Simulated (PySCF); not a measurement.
PySCF job for Se(F)(OSiH3) (FH₃OSeSi), SMILES F[Se]O[SiH3], PBE/def2-TZVP. Geometry optimised at PBE-D3(BJ)/def2-SVP. The geometry has at least one imaginary mode, so it is a saddle point at that level. The values are those of a single conformer.

```python
import numpy as np
from pyscf import gto, scf, dft, lo
from pyscf.data import radii
from pyscf.prop.polarizability import rks as pol

mol = gto.M(
    atom='''
    Se   -0.21004313    0.55562851    0.78556599
    F    -1.85277406    0.27836432    0.12469794
    O     0.66091083   -0.85403420    0.07654746
    Si    1.06760952   -0.85323710   -1.59309401
    H    -0.13677645   -1.18073580   -2.42542422
    H     2.10327256   -1.92816695   -1.73053735
    H     1.61611680    0.48984768   -1.98462726
    ''',
    basis='def2-TZVP',
    charge=0,
    spin=0,
    max_memory=1600,
    verbose=4,
)
mf = dft.RKS(mol, xc='pbe').density_fit(auxbasis='def2-universal-jkfit')
mf.grids.level = 3
mf.conv_tol = 1e-10
mf.max_cycle = 100
mf.kernel()
mf.analyze()

# [left out here: the lines that compute and print the populations, bond orders and multipoles]
```

Output:

```
[...]
MO #51  energy= 0.25659357855317   occ= 0
MO #52  energy= 0.271978285758274  occ= 0
MO #53  energy= 0.29309830559672   occ= 0
MO #54  energy= 0.310592017033956  occ= 0
MO #55  energy= 0.322784119279898  occ= 0
MO #56  energy= 0.363188687713494  occ= 0
MO #57  energy= 0.390161065742329  occ= 0
MO #58  energy= 0.441330593097855  occ= 0
MO #59  energy= 0.491134924443581  occ= 0
MO #60  energy= 0.506724321282285  occ= 0
MO #61  energy= 0.544040108392592  occ= 0
MO #62  energy= 0.571704299518681  occ= 0
MO #63  energy= 0.573360166221241  occ= 0
MO #64  energy= 0.609559078367748  occ= 0
MO #65  energy= 0.617592148285603  occ= 0
MO #66  energy= 0.65720977055231   occ= 0
MO #67  energy= 0.674376482490302  occ= 0
MO #68  energy= 0.760525307886354  occ= 0
MO #69  energy= 0.818931450677132  occ= 0
MO #70  energy= 0.836544299654702  occ= 0
MO #71  energy= 0.870520868502655  occ= 0
MO #72  energy= 0.902228932748969  occ= 0
MO #73  energy= 0.909946074661814  occ= 0
MO #74  energy= 0.923629883156937  occ= 0
MO #75  energy= 0.955507701008688  occ= 0
MO #76  energy= 0.976006687846496  occ= 0
MO #77  energy= 0.988462880115718  occ= 0
MO #78  energy= 1.01818599166723   occ= 0
MO #79  energy= 1.02814038336065   occ= 0
MO #80  energy= 1.05161456830915   occ= 0
MO #81  energy= 1.06395576080551   occ= 0
MO #82  energy= 1.07857777967178   occ= 0
MO #83  energy= 1.09220408707524   occ= 0
MO #84  energy= 1.10451776726137   occ= 0
MO #85  energy= 1.14326308118677   occ= 0
MO #86  energy= 1.20165072036455   occ= 0
MO #87  energy= 1.22247789351209   occ= 0
MO #88  energy= 1.2391924691298    occ= 0
MO #89  energy= 1.27835904608753   occ= 0
MO #90  energy= 1.28161348328536   occ= 0
MO #91  energy= 1.28847903814061   occ= 0
MO #92  energy= 1.30654014055392   occ= 0
MO #93  energy= 1.32228185666673   occ= 0
MO #94  energy= 1.32911234122375   occ= 0
MO #95  energy= 1.35606243397743   occ= 0
MO #96  energy= 1.49642379106398   occ= 0
MO #97  energy= 1.59367698223222   occ= 0
MO #98  energy= 1.6556398269808    occ= 0
MO #99  energy= 1.69277181016121   occ= 0
MO #100 energy= 1.74377785540014   occ= 0
MO #101 energy= 1.75962769340709   occ= 0
MO #102 energy= 1.78696311328398   occ= 0
MO #103 energy= 1.81954636576651   occ= 0
MO #104 energy= 1.84785038272609   occ= 0
MO #105 energy= 1.88448281213011   occ= 0
MO #106 energy= 1.91477722061151   occ= 0
MO #107 energy= 1.94349638522499   occ= 0
MO #108 energy= 1.94957590126544   occ= 0
MO #109 energy= 1.99030731163978   occ= 0
MO #110 energy= 2.0577151148528    occ= 0
MO #111 energy= 2.07317789863681   occ= 0
MO #112 energy= 2.13793287471989   occ= 0
MO #113 energy= 2.21285918527498   occ= 0
MO #114 energy= 2.23565434780814   occ= 0
MO #115 energy= 2.24155944769686   occ= 0
MO #116 energy= 2.25881372488692   occ= 0
MO #117 energy= 2.33057883176566   occ= 0
MO #118 energy= 2.50668876238395   occ= 0
MO #119 energy= 2.52350278846818   occ= 0
MO #120 energy= 2.61947849123138   occ= 0
MO #121 energy= 2.74297129725522   occ= 0
MO #122 energy= 2.75626793352244   occ= 0
MO #123 energy= 2.76606883042311   occ= 0
MO #124 energy= 3.06256456717867   occ= 0
MO #125 energy= 3.10892638763611   occ= 0
MO #126 energy= 3.15059269534071   occ= 0
MO #127 energy= 3.20556855135086   occ= 0
MO #128 energy= 3.30660776211974   occ= 0
MO #129 energy= 3.40742894247215   occ= 0
MO #130 energy= 3.41251236336168   occ= 0
MO #131 energy= 3.43148030422115   occ= 0
MO #132 energy= 3.57932897658183   occ= 0
MO #133 energy= 3.64983384679529   occ= 0
MO #134 energy= 4.19255434766539   occ= 0
MO #135 energy= 4.9956148949096    occ= 0
MO #136 energy= 5.00017131631334   occ= 0
MO #137 energy= 5.01841550834888   occ= 0
MO #138 energy= 5.04715256848104   occ= 0
MO #139 energy= 5.13146263115026   occ= 0
MO #140 energy= 5.17915981710683   occ= 0
MO #141 energy= 5.22391834654068   occ= 0
MO #142 energy= 5.9886526423969    occ= 0
MO #143 energy= 6.01552649818141   occ= 0
MO #144 energy= 6.19668891366727   occ= 0
MO #145 energy= 6.24837968615653   occ= 0
MO #146 energy= 6.3043811536447    occ= 0
MO #147 energy= 6.35566224860726   occ= 0
MO #148 energy= 6.38767343069271   occ= 0
MO #149 energy= 6.6804727186266    occ= 0
MO #150 energy= 6.72129145300636   occ= 0
MO #151 energy= 6.72471048915721   occ= 0
MO #152 energy= 6.734682188029     occ= 0
MO #153 energy= 6.73473472466413   occ= 0
MO #154 energy= 6.77619888484051   occ= 0
MO #155 energy= 6.78782194293126   occ= 0
MO #156 energy= 6.83813291033163   occ= 0
MO #157 energy= 6.98552889849831   occ= 0
MO #158 energy= 8.10808508729036   occ= 0
MO #159 energy= 8.11368916277      occ= 0
MO #160 energy= 8.2716077336153    occ= 0
MO #161 energy= 8.29380679824      occ= 0
MO #162 energy= 8.70356591095946   occ= 0
MO #163 energy= 10.7511277012047   occ= 0
MO #164 energy= 43.0700229531793   occ= 0
MO #165 energy= 56.2576356852095   occ= 0
 ** Mulliken pop on meta-lowdin orthogonal AOs  **
 ** Mulliken pop  **
pop of  0 Se 1s           1.99997
pop of  0 Se 2s           1.99959
pop of  0 Se 3s           1.99863
pop of  0 Se 4s           1.84978
pop of  0 Se 5s           0.00538
pop of  0 Se 6s           0.00154
pop of  0 Se 2px          1.99998
pop of  0 Se 2py          1.99998
pop of  0 Se 2pz          1.99998
pop of  0 Se 3px          1.99969
pop of  0 Se 3py          1.99975
pop of  0 Se 3pz          1.99978
pop of  0 Se 4px          0.63730
pop of  0 Se 4py          1.16647
pop of  0 Se 4pz          1.57856
pop of  0 Se 5px          0.01403
pop of  0 Se 5py          0.00667
pop of  0 Se 5pz          0.00376
pop of  0 Se 6px          0.00201
pop of  0 Se 6py          0.00109
pop of  0 Se 6pz          0.00046
pop of  0 Se 3dxy         1.99981
pop of  0 Se 3dyz         1.99983
pop of  0 Se 3dz^2        1.99983
pop of  0 Se 3dxz         1.99982
pop of  0 Se 3dx2-y2      1.99981
pop of  0 Se 4dxy         0.01027
pop of  0 Se 4dyz         0.00529
pop of  0 Se 4dz^2        0.00751
pop of  0 Se 4dxz         0.00793
pop of  0 Se 4dx2-y2      0.01028
pop of  0 Se 5dxy         0.00037
pop of  0 Se 5dyz         0.00013
pop of  0 Se 5dz^2        0.00059
pop of  0 Se 5dxz         0.00044
pop of  0 Se 5dx2-y2      0.00067
pop of  0 Se 6dxy         0.00006
pop of  0 Se 6dyz         0.00004
pop of  0 Se 6dz^2        0.00003
pop of  0 Se 6dxz         0.00005
pop of  0 Se 6dx2-y2      0.00004
pop of  0 Se 4f-3         0.00120
pop of  0 Se 4f-2         0.00060
pop of  0 Se 4f-1         0.00056
pop of  0 Se 4f+0         0.00051
pop of  0 Se 4f+1         0.00090
pop of  0 Se 4f+2         0.00073
pop of  0 Se 4f+3         0.00085
pop of  1 F 1s            1.99995
pop of  1 F 2s            1.92554
pop of  1 F 3s            0.00283
pop of  1 F 4s            0.00059
pop of  1 F 5s            0.00003
pop of  1 F 2px           1.63309
pop of  1 F 2py           1.93579
pop of  1 F 2pz           1.91521
pop of  1 F 3px           0.00081
pop of  1 F 3py           0.00211
pop of  1 F 3pz           0.00229
pop of  1 F 4px           0.00045
pop of  1 F 4py           0.00007
pop of  1 F 4pz           0.00012
pop of  1 F 3dxy          0.00119
pop of  1 F 3dyz          0.00023
pop of  1 F 3dz^2         0.00072
pop of  1 F 3dxz          0.00174
pop of  1 F 3dx2-y2       0.00184
pop of  1 F 4dxy          0.00018
pop of  1 F 4dyz          0.00004
pop of  1 F 4dz^2         0.00011
pop of  1 F 4dxz          0.00028
pop of  1 F 4dx2-y2       0.00032
pop of  1 F 4f-3          0.00004
pop of  1 F 4f-2          0.00002
pop of  1 F 4f-1          0.00000
pop of  1 F 4f+0          0.00003
pop of  1 F 4f+1          0.00004
pop of  1 F 4f+2          0.00006
pop of  1 F 4f+3          0.00005
pop of  2 O 1s            1.99993
pop of  2 O 2s            1.73166
pop of  2 O 3s            0.00209
pop of  2 O 4s            0.00094
pop of  2 O 5s            0.00009
pop of  2 O 2px           1.69295
pop of  2 O 2py           1.60794
pop of  2 O 2pz           1.61268
pop of  2 O 3px           0.00407
pop of  2 O 3py           0.00374
pop of  2 O 3pz           0.00291
pop of  2 O 4px           0.00045
pop of  2 O 4py           0.00056
pop of  2 O 4pz           0.00105
pop of  2 O 3dxy          0.00265
pop of  2 O 3dyz          0.00219
pop of  2 O 3dz^2         0.00322
pop of  2 O 3dxz          0.00118
pop of  2 O 3dx2-y2       0.00184
pop of  2 O 4dxy          0.00036
pop of  2 O 4dyz          0.00026
pop of  2 O 4dz^2         0.00043
pop of  2 O 4dxz          0.00015
pop of  2 O 4dx2-y2       0.00026
pop of  2 O 4f-3          0.00008
pop of  2 O 4f-2          0.00014
pop of  2 O 4f-1          0.00007
pop of  2 O 4f+0          0.00022
pop of  2 O 4f+1          0.00015
pop of  2 O 4f+2          0.00009
pop of  2 O 4f+3          0.00011
pop of  3 Si 1s           1.99998
pop of  3 Si 2s           1.99956
pop of  3 Si 3s           1.07961
pop of  3 Si 4s           0.00583
pop of  3 Si 5s           0.00031
pop of  3 Si 2px          1.99979
pop of  3 Si 2py          1.99980
pop of  3 Si 2pz          1.99978
pop of  3 Si 3px          0.82998
pop of  3 Si 3py          0.85607
pop of  3 Si 3pz          0.48495
pop of  3 Si 4px          0.01130
pop of  3 Si 4py          0.01072
pop of  3 Si 4pz          0.01169
pop of  3 Si 5px          0.00060
pop of  3 Si 5py          0.00047
pop of  3 Si 5pz          0.00142
pop of  3 Si 6px          0.00008
pop of  3 Si 6py          0.00007
pop of  3 Si 6pz          0.00014
pop of  3 Si 3dxy         0.00695
pop of  3 Si 3dyz         0.00810
pop of  3 Si 3dz^2        0.00810
pop of  3 Si 3dxz         0.01204
pop of  3 Si 3dx2-y2      0.00465
pop of  3 Si 4dxy         0.00208
pop of  3 Si 4dyz         0.00117
pop of  3 Si 4dz^2        0.00236
pop of  3 Si 4dxz         0.00178
pop of  3 Si 4dx2-y2      0.00091
pop of  3 Si 4f-3         0.00025
pop of  3 Si 4f-2         0.00044
pop of  3 Si 4f-1         0.00023
pop of  3 Si 4f+0         0.00064
pop of  3 Si 4f+1         0.00064
pop of  3 Si 4f+2         0.00013
pop of  3 Si 4f+3         0.00052
pop of  4 H 1s            1.07282
pop of  4 H 2s            0.00405
pop of  4 H 3s            0.00088
pop of  4 H 2px           0.00288
pop of  4 H 2py           0.00021
pop of  4 H 2pz           0.00108
pop of  5 H 1s            1.06757
pop of  5 H 2s            0.00395
pop of  5 H 3s            0.00057
pop of  5 H 2px           0.00176
pop of  5 H 2py           0.00200
pop of  5 H 2pz           0.00011
pop of  6 H 1s            1.07729
pop of  6 H 2s            0.00405
pop of  6 H 3s            0.00090
pop of  6 H 2px           0.00050
pop of  6 H 2py           0.00321
pop of  6 H 2pz           0.00030
 [note: PySCF takes these on meta-Lowdin orbitals]
 ** Mulliken atomic charges  **
charge of    0Se =      0.68744
charge of    1F =     -0.42577
charge of    2O =     -0.67441
charge of    3Si =      0.65685
charge of    4H =     -0.08192
charge of    5H =     -0.07596
charge of    6H =     -0.08624
Dipole moment(X, Y, Z, Debye):  1.52443,  0.59434, -0.40646
Mulliken charges [ 0.4002 -0.2847 -0.3692  0.3016 -0.0123 -0.0156 -0.02  ] spin [0. 0. 0. 0. 0. 0. 0.]
lowdin charges [ 0.3796 -0.2078 -0.1884  0.1251 -0.0363 -0.0334 -0.0387] spin [0. 0. 0. 0. 0. 0. 0.]
meta_lowdin charges [ 0.6874 -0.4258 -0.6744  0.6568 -0.0819 -0.076  -0.0862] spin [0. 0. 0. 0. 0. 0. 0.]
IAO charges [ 0.722  -0.4474 -0.716   0.7824 -0.1152 -0.1072 -0.1187] spin [0. 0. 0. 0. 0. 0. 0.]
bond order Se1-F2: Mayer 0.940, Wiberg (Lowdin) 1.503
bond order Se1-O3: Mayer 1.082, Wiberg (Lowdin) 1.583
bond order Se1-Si4: Mayer 0.091, Wiberg (Lowdin) 0.278
bond order O3-Si4: Mayer 1.025, Wiberg (Lowdin) 1.514
bond order Si4-H5: Mayer 0.936, Wiberg (Lowdin) 0.973
bond order Si4-H6: Mayer 0.937, Wiberg (Lowdin) 0.965
bond order Si4-H7: Mayer 0.934, Wiberg (Lowdin) 0.968
dipole / D [ 1.5244  0.5943 -0.4065] traceless quadrupole (Buckingham) / D A [[-2.9825 -0.1169 -1.4115]
 [-0.1169  0.0202  4.657 ]
 [-1.4115  4.657   2.9623]]
ESP charges [ 0.2545 -0.1873 -0.2861  0.434  -0.0618 -0.0539 -0.0995]
Isotropic polarizability 56.7335672728
Polarizability anisotropy 4.76759189113
 [note: both in bohr^3. This anisotropy is formed from the diagonal elements alone and depends on the axes; the off-diagonal elements are large here (xy -6.22, xz -6.51, yz 9.01), so the rotation-invariant anisotropy is much larger]
```

Self-consistency was reached.

Cost: about 30 core-seconds (a rough figure).
